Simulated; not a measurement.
Results of a calculation; reference values are marked as such.
Pb I, 82 electrons, occupied as [Hg] 6p2.

Level of theory: scalar-relativistic Kohn-Sham, r2SCAN, spin-polarised, spherical densities, finite nucleus; open shells are filled with parallel spins first (spin-orbit coupling, left out, can overturn this in heavy ions); meta-GGA in the generalised Kohn-Sham scheme; Fermi nuclear charge, rms radius 5.5012 fm (a radial shooting solver on a logarithmic mesh with Libxc functionals).

Energy parts (hartree):
| part | energy |
|---|---|
| total | -20878.5346 |
| kinetic | 23582.9613 |
| electron-nucleus | -52115.5027 |
| Hartree | 8041.0162 |
| exchange-correlation | -387.0094 |

Orbitals (lengths in bohr, moments of r in powers of bohr; <r^-3> diverges for s and p1/2; r(90%) holds 90 % of the orbital's charge):
| orbital | occ. | eigenvalue (hartree) | r(90%) | <r^-3> | <r^2> | <r^4> |
|---|---|---|---|---|---|---|
| 1s up | 1 | -3240.637 | 0.0294 | - | 0.0003575 | 3.540e-07 |
| 1s down | 1 | -3240.636 | 0.0294 | - | 0.0003575 | 3.540e-07 |
| 2s down | 1 | -580.7490 | 0.105 | - | 0.005421 | 0.00005106 |
| 2s up | 1 | -580.7489 | 0.105 | - | 0.005421 | 0.00005106 |
| 2p up | 3 | -498.1924 | 0.100 | 29570 | 0.004619 | 0.00004241 |
| 2p down | 3 | -498.1920 | 0.100 | 29570 | 0.004619 | 0.00004241 |
| 3s up | 1 | -139.8450 | 0.256 | - | 0.03481 | 0.001827 |
| 3s down | 1 | -139.8447 | 0.256 | - | 0.03481 | 0.001827 |
| 3p up | 3 | -116.0704 | 0.264 | 6876 | 0.03609 | 0.002042 |
| 3p down | 3 | -116.0700 | 0.264 | 6876 | 0.03609 | 0.002042 |
| 3d up | 5 | -91.73256 | 0.248 | 832.2 | 0.02995 | 0.001572 |
| 3d down | 5 | -91.73221 | 0.248 | 832.2 | 0.02995 | 0.001572 |
| 4s up | 1 | -31.91736 | 0.550 | - | 0.1665 | 0.03988 |
| 4s down | 1 | -31.91658 | 0.550 | - | 0.1665 | 0.03987 |
| 4p up | 3 | -24.09274 | 0.593 | 1686 | 0.1906 | 0.05350 |
| 4p down | 3 | -24.09194 | 0.593 | 1686 | 0.1905 | 0.05350 |
| 4d up | 5 | -14.97790 | 0.641 | 180.9 | 0.2142 | 0.07218 |
| 4d down | 5 | -14.97696 | 0.641 | 180.9 | 0.2141 | 0.07217 |
| 5s up | 1 | -5.39417 | 1.22 | - | 0.8218 | 0.9732 |
| 5s down | 1 | -5.39161 | 1.22 | - | 0.8225 | 0.9748 |
| 4f up | 7 | -4.93397 | 0.720 | 36.63 | 0.2468 | 0.1194 |
| 4f down | 7 | -4.93283 | 0.720 | 36.64 | 0.2468 | 0.1194 |
| 5p up | 3 | -3.23040 | 1.41 | 309.5 | 1.081 | 1.746 |
| 5p down | 3 | -3.22930 | 1.41 | 309.1 | 1.081 | 1.742 |
| 5d up | 5 | -0.79836 | 2.00 | 21.08 | 2.007 | 7.221 |
| 5d down | 5 | -0.79279 | 1.97 | 21.33 | 1.957 | 6.667 |
| 6s up | 1 | -0.47536 | 3.49 | - | 6.330 | 63.90 |
| 6s down | 1 | -0.42140 | 3.34 | - | 5.880 | 54.41 |
| 6p up | 2 | -0.15377 | 4.97 | 20.40 | 12.45 | 264.4 |
| 6p down | 0 | -0.07477 | 4.75 | 23.55 | 11.47 | 229.4 |

The highest occupied level is 6p up at -4.184 eV. The spin density at the nucleus is -25.21 e/bohr^3 (1s -0.70, 2s 0.32, 3s 0.37, 4s 0.27, 5s 2.00, 6s -27.46).

Run time: the run behind this took 0.25 s (wall time) on one thread (processor not recorded).
